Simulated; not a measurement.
Results of a calculation; reference values are marked as such.
Species: Fm XXIII. Configuration: [Xe] 4f14 5d10. Level of theory: Dirac Kohn-Sham, LDA (Slater exchange, Perdew-Zunger correlation), spin-unpolarised, spherical densities, point nucleus (a radial shooting solver on a logarithmic mesh with Libxc functionals).

Unscreened Slater integrals over Kohn-Sham orbitals (eV). Large and small components are both included.

integral          value
F0(5d5/2,5d5/2)  35.230
F2(5d5/2,5d5/2)  18.722
F4(5d5/2,5d5/2)  12.920
F0(5d5/2,5d3/2)  35.718
F2(5d5/2,5d3/2)  18.941
G2(5d5/2,5d3/2)  18.855
G4(5d5/2,5d3/2)  13.015
F0(5d5/2,5p3/2)  36.628
F2(5d5/2,5p3/2)  19.419
G1(5d5/2,5p3/2)  24.563
G3(5d5/2,5p3/2)  15.648
F0(5d5/2,5p1/2)  38.320
G3(5d5/2,5p1/2)  14.265
F0(5d3/2,5d3/2)  36.238
F2(5d3/2,5d3/2)  19.222
F0(5d3/2,5p3/2)  37.200
F2(5d3/2,5p3/2)  19.796
G1(5d3/2,5p3/2)  25.142
G3(5d3/2,5p3/2)  16.044
F0(5d3/2,5p1/2)  39.020
G1(5d3/2,5p1/2)  23.936
F0(5p3/2,5p3/2)  38.274
F2(5p3/2,5p3/2)  20.599
F0(5p3/2,5p1/2)  40.307
G2(5p3/2,5p1/2)  19.892
F0(5p1/2,5p1/2)  42.931

Time and hardware: the calculation behind this took 0.15 s of wall time on one thread (processor not recorded).
